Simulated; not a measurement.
Reactions of C3H6Ge (`CC#[C][GeH3]`).

Isolated molecules relaxed with PBE0-D4/def2-TZVP; ΔE leaves out vibrations. CBS: MP2 limit from def2 TZ/QZ plus the TZ coupled-cluster correction, frozen cores. This one scheme is used for every species. DFT in def2-TZVPP. For Ge outer-core shells are correlated without core-valence functions, which leaves a few kJ/mol of doubt a bond. Scalar relativity is left out up to krypton. One conformer a species, not always the lowest.

| reaction | HF/CBS(def2) (kcal/mol) | PBE0-D4 (kcal/mol) | r2SCAN-D4 (kcal/mol) |
| --- | --- | --- | --- |
| `CC#[C][GeH3]` + `[SiH3]S` → `[SiH3][S][GeH3]` + `C#CC` | -6.5 | -8.4 | -8.0 |
| `CC#[C][GeH3]` + `N[SiH3]` → `[SiH3][NH][GeH3]` + `C#CC` | 2.0 | 3.2 | 3.3 |
| `CC#[C][GeH3]` + `NC1=C[SiH2]1` → `[GeH3][NH]C1=C[SiH2]1` + `C#CC` | 2.6 | 3.3 | 3.1 |
| `CC#[C][GeH3]` + `[CH3][Ge]([NH2])([OH])[Cl]` → `C[O][Ge]([CH3])([NH2])[Cl]` + `C#[C][GeH3]` | 18.9 | 21.1 | 20.6 |
| `CC#[C][GeH3]` + CH₃OH → `CC#COC` + GeH₄ | 24.6 | 22.4 | 22.9 |
| `CC#[C][GeH3]` + `O[SiH2]F` → `F[SiH2][O][GeH3]` + `C#CC` | -8.0 | -3.2 | -4.1 |
| `CC#[C][GeH3]` + H₂O → `OC#[C][GeH3]` + CH₄ | 15.1 | 14.3 | 13.8 |
| `CC#[C][GeH3]` + `[CH3][Zn][F]` → `C[CH2][Zn][F]` + `C#[C][GeH3]` | 11.8 | 12.1 | 12.1 |
| `CC#[C][GeH3]` + `N=C1O[SiH2]1` → `[GeH3]/[N]=C1\O[SiH2]1` + `C#CC` | 2.1 | 2.5 | 2.2 |
| `CC#[C][GeH3]` + `BNC` → `B[N](C)[GeH3]` + `C#CC` | 6.7 | 6.4 | 6.2 |

Problem. Give the CCSD(T)/CBS values in the same order. (Estimate.)

Solution. The calculation gave: -7.8, 2.3, 1.8, 19.2, 26.9, -4.2, 17.8, 10.1, 1.5, 4.7 kcal/mol.

Largest T1 diagnostic: 0.017, for `N=C1O[SiH2]1`.

Wall times of runs on species here (3 to 14 atoms): PBE0-D4/def2-TZVPP single point (25 runs), 0.2 to 13 s each on 2 to 4 threads, plus one NVIDIA H100 GPU for one of the runs; PBE0-D4/def2-TZVP vibrational analysis (21 runs), 0.8 s to 4 min each on 2 to 4 threads, plus one NVIDIA H100 GPU for one of the runs. They ran on various AMD EPYC, Arm Neoverse and Intel Xeon processors (where recorded). Some hosts and some GPUs were shared with other jobs. The program was a development build.
